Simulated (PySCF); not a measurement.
# ²⁹Si chemical shifts

Theory: GFN2-xTB structure, PBE0/pcSseg-1 with gauge-including orbitals, in PySCF 2.14 (one conformer, non-relativistic Hamiltonian, isolated molecule, one averaged value for each set of equivalent atoms).

Shieldings were converted by a linear fit to measured shifts: ²⁹Si: δ = 279.94 − 0.822σ (rms 8.9 ppm, 72 shifts, 25.8 ppm with the 6 outliers that the fit left out vs TMS, solution or neat liquid). Occasional misses reach two or three times the rms, and more in compound classes unlike the fitted ones.

(1) Give the ²⁹Si shifts of `CC[Si@H](C)CCl`, `Cl[Si](Cl)(Cl)c1ccccc1`.

(2) Order these by ²⁹Si shift, lowest first.
A. CC(=S)S[Si@@H](Cl)C(C)C
B. N#CC[Si@H]1CC=NCC1
C. C=C[P@@](C)(CO)=N[SiH3]
D. C=C[P@@](=O)(O)C[SiH3]
E. C1=CC(c2ccco2)=C[SiH2]1

## Answers

(1) 
```tsv
compound	environment	δ (ppm)
CC[Si@H](C)CCl	silicon bonded to 3 C, H	-17.4
Cl[Si](Cl)(Cl)c1ccccc1	silicon bonded to C, 3 Cl	7.8
```

(2) D (-70.5 ppm, silicon bonded to C, 3 H), C (-61.7 ppm, silicon bonded to N, 3 H), E (-41.1 ppm, silicon bonded to 2 C, 2 H, in a 5-membered ring), B (-23.6 ppm, silicon bonded to 3 C, H, in a 6-membered ring), A (2.6 ppm, silicon bonded to C, Cl, S, H).

Time and hardware: 7 timed runs behind this (PBE0/pcSseg-1 NMR shielding; inputs of 15 to 20 atoms) needed 23 s to 2.4 min of wall time each (median 66 s), on one thread of various AMD EPYC and Arm Neoverse processors (where recorded). Some hosts were shared with other jobs.
